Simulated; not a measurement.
System: C6H12, net charge 0, singlet state. SMILES: C/C=C\CCC

Atoms: C1, C2, C3, C4, C5, C6, H7, H8, H9, H10, H11, H12, H13, H14, H15, H16, H17, H18. Bonds: C1-C2, C1-H7, C1-H8, C1-H9, C2-C3, C2-H10, C2-H11, C3-C4, C3-H12, C3-H13, C4-C5, C4-H14, C5-C6, C5-H15, C6-H16, C6-H17, C6-H18.

Optimised bond lengths (Å) and angles (degrees) at several levels: HF/def2-TZVP with the program; SVWN5/def2-TZVP with the program; PBE/def2-TZVP with the program; r2SCAN/def2-TZVP with the program; B3LYP-D3(BJ)/def2-TZVP with the program; PBE0/def2-TZVP with the program; wB97X-V/def2-TZVP with the program.

```json
[
 {"coordinate": "C1-C2", "HF/def2-TZVP": "1.525", "SVWN5/def2-TZVP": "1.507", "PBE/def2-TZVP": "1.528", "r2SCAN/def2-TZVP": "1.523", "B3LYP-D3(BJ)/def2-TZVP": "1.525", "PBE0/def2-TZVP": "1.519", "wB97X-V/def2-TZVP": "1.526"},
 {"coordinate": "C1-H7", "HF/def2-TZVP": "1.085", "SVWN5/def2-TZVP": "1.101", "PBE/def2-TZVP": "1.100", "r2SCAN/def2-TZVP": "1.092", "B3LYP-D3(BJ)/def2-TZVP": "1.092", "PBE0/def2-TZVP": "1.092", "wB97X-V/def2-TZVP": "1.094"},
 {"coordinate": "C1-H8", "HF/def2-TZVP": "1.086", "SVWN5/def2-TZVP": "1.103", "PBE/def2-TZVP": "1.101", "r2SCAN/def2-TZVP": "1.094", "B3LYP-D3(BJ)/def2-TZVP": "1.093", "PBE0/def2-TZVP": "1.094", "wB97X-V/def2-TZVP": "1.095"},
 {"coordinate": "C2-C3", "HF/def2-TZVP": "1.531", "SVWN5/def2-TZVP": "1.516", "PBE/def2-TZVP": "1.538", "r2SCAN/def2-TZVP": "1.533", "B3LYP-D3(BJ)/def2-TZVP": "1.534", "PBE0/def2-TZVP": "1.527", "wB97X-V/def2-TZVP": "1.533"},
 {"coordinate": "C2-H10", "HF/def2-TZVP": "1.086", "SVWN5/def2-TZVP": "1.105", "PBE/def2-TZVP": "1.102", "r2SCAN/def2-TZVP": "1.096", "B3LYP-D3(BJ)/def2-TZVP": "1.094", "PBE0/def2-TZVP": "1.095", "wB97X-V/def2-TZVP": "1.096"},
 {"coordinate": "C3-C4", "HF/def2-TZVP": "1.503", "SVWN5/def2-TZVP": "1.480", "PBE/def2-TZVP": "1.500", "r2SCAN/def2-TZVP": "1.495", "B3LYP-D3(BJ)/def2-TZVP": "1.498", "PBE0/def2-TZVP": "1.493", "wB97X-V/def2-TZVP": "1.503"},
 {"coordinate": "C3-H13", "HF/def2-TZVP": "1.088", "SVWN5/def2-TZVP": "1.110", "PBE/def2-TZVP": "1.106", "r2SCAN/def2-TZVP": "1.099", "B3LYP-D3(BJ)/def2-TZVP": "1.097", "PBE0/def2-TZVP": "1.098", "wB97X-V/def2-TZVP": "1.099"},
 {"coordinate": "C4-C5", "HF/def2-TZVP": "1.319", "SVWN5/def2-TZVP": "1.333", "PBE/def2-TZVP": "1.342", "r2SCAN/def2-TZVP": "1.334", "B3LYP-D3(BJ)/def2-TZVP": "1.331", "PBE0/def2-TZVP": "1.331", "wB97X-V/def2-TZVP": "1.331"},
 {"coordinate": "C2-C1-H7", "HF/def2-TZVP": "111.2", "SVWN5/def2-TZVP": "112.1", "PBE/def2-TZVP": "111.5", "r2SCAN/def2-TZVP": "111.5", "B3LYP-D3(BJ)/def2-TZVP": "111.5", "PBE0/def2-TZVP": "111.5", "wB97X-V/def2-TZVP": "111.5"},
 {"coordinate": "C2-C1-H8", "HF/def2-TZVP": "111.2", "SVWN5/def2-TZVP": "111.1", "PBE/def2-TZVP": "111.2", "r2SCAN/def2-TZVP": "111.0", "B3LYP-D3(BJ)/def2-TZVP": "111.1", "PBE0/def2-TZVP": "111.2", "wB97X-V/def2-TZVP": "111.0"},
 {"coordinate": "H7-C1-H8", "HF/def2-TZVP": "107.7", "SVWN5/def2-TZVP": "107.6", "PBE/def2-TZVP": "107.6", "r2SCAN/def2-TZVP": "107.7", "B3LYP-D3(BJ)/def2-TZVP": "107.7", "PBE0/def2-TZVP": "107.6", "wB97X-V/def2-TZVP": "107.8"},
 {"coordinate": "H7-C1-H9", "HF/def2-TZVP": "107.8", "SVWN5/def2-TZVP": "107.7", "PBE/def2-TZVP": "107.7", "r2SCAN/def2-TZVP": "107.8", "B3LYP-D3(BJ)/def2-TZVP": "107.8", "PBE0/def2-TZVP": "107.7", "wB97X-V/def2-TZVP": "107.8"},
 {"coordinate": "H8-C1-H9", "HF/def2-TZVP": "107.7", "SVWN5/def2-TZVP": "107.2", "PBE/def2-TZVP": "107.4", "r2SCAN/def2-TZVP": "107.5", "B3LYP-D3(BJ)/def2-TZVP": "107.5", "PBE0/def2-TZVP": "107.5", "wB97X-V/def2-TZVP": "107.6"}
]
```
